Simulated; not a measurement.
Problem. Np72+, 21 electrons, occupied as [Ar] 3d3. All-electron calculation, Dirac Kohn-Sham, BLYP, spin-unpolarised, spherical densities, finite nucleus; open shells fill j = l - 1/2 first; Fermi nuclear charge, rms radius 5.7436 fm. Program: a radial shooting solver on a logarithmic mesh with Libxc functionals. Some entries of the table are withheld. Estimate them.

orbital,occ.,eigenvalue (Ry),<r> (bohr),<1/r> (bohr^-1)
1s1/2,2,-9156.901,0.01344,124.9
2s1/2,2,-2055.187,0.05529,31.85
2p1/2,2,(1),(2),31.79
2p3/2,4,(3),(4),23.23
3s1/2,2,-788.9221,0.1383,12.20
3p1/2,2,(5),0.1291,12.11
3p3/2,4,(6),0.1450,9.797
3d3/2,3,-660.8295,0.1237,9.655
3d5/2,0,-644.2901,0.1284,9.192

Solution. 
(1) 2p1/2 eigenvalue (Ry): -2002.691
(2) 2p1/2 <r> (bohr): 0.04467
(3) 2p3/2 eigenvalue (Ry): -1702.266
(4) 2p3/2 <r> (bohr): 0.05484
(5) 3p1/2 eigenvalue (Ry): -767.8108
(6) 3p3/2 eigenvalue (Ry): -690.0249

Run time: the calculation behind this took 0.07 s of wall time on one thread (processor not recorded).
